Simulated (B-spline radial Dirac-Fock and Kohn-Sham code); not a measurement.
# At³⁺: non-radiative channels of the N5 vacancy

System: At³⁺ in the configuration [Xe] 4f14 5d10 6s2 6p2.

These are calculated numbers from a B-spline atomic structure program; the model is independent-particle radiative and Coulomb Auger rates from relativistic LDA hole-state orbitals, with Dirac-Fock energies. Kinetic energies are configuration averages from the vacuum level; the two-hole energies are estimated from single-hole states.

```csv
transition,kinetic energy (eV),width (meV),share (%)
N5-N6N7,23.21,380,6.0
N5-N7N7,30.38,465,7.4
N5-N7O1,41.29,680,10.8
N5-N7O2,94.18,711,11.3
N5-N6O3,119.0,99.8,1.6
N5-N7O3,125.4,706,11.2
N5-N6O5,202.6,615,9.7
N5-N7O4,204.5,609,9.7
N5-N7O5,209.0,1130,17.9
N5-N7P1,239.1,117,1.8
```

Coster-Kronig rates are the weakest part of this model and often come out 1.5 to 2.5 times too large. The listed channels hold 87 % of the non-radiative rate. Summed by principal shells, of 6.31 eV in all: NNO 74.8 %, NNN 13.7 %, NOO 7.9 %, NNP 3.2 %, NOP 0.4 %.
